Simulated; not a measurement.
Exchange energies: the exact (Fock) value of the Kohn-Sham orbitals and density-functional approximations, as 100 (|E| - |E exact|)/|E exact|, negative where the magnitude is too small. Species: Bk17+ [Hg]; Be+ [He] 2s1. Method: non-relativistic Kohn-Sham, PBE, spin-polarised, spherical densities, point nucleus; computed with a radial shooting solver on a logarithmic mesh with Libxc functionals. Every spin shell is full or empty, so the densities are truly spherical. Functionals are evaluated on that one density, not self-consistently.

functional          Bk17+       Be+
exact (hartree)  -457.465  -2.49616
LDA                 -3.61    -13.41
B88                 +0.02     -0.22
PW86                -0.48     +0.56
AM05                -3.42    -10.42
G96                 +0.43     -0.05
EV93                -0.55     +4.63
APBE                +0.17     +0.38
TPSS                -0.50     +0.41
revTPSS             -0.93     +0.29
r2SCAN              -0.26     -0.02
MS2                 -0.71     +0.52
Tao-Mo              -0.87     +0.56

Timing: of two timed runs behind this, the shorter took 0.14 s of wall time and the longer 0.42 s, on one thread (processor not recorded).
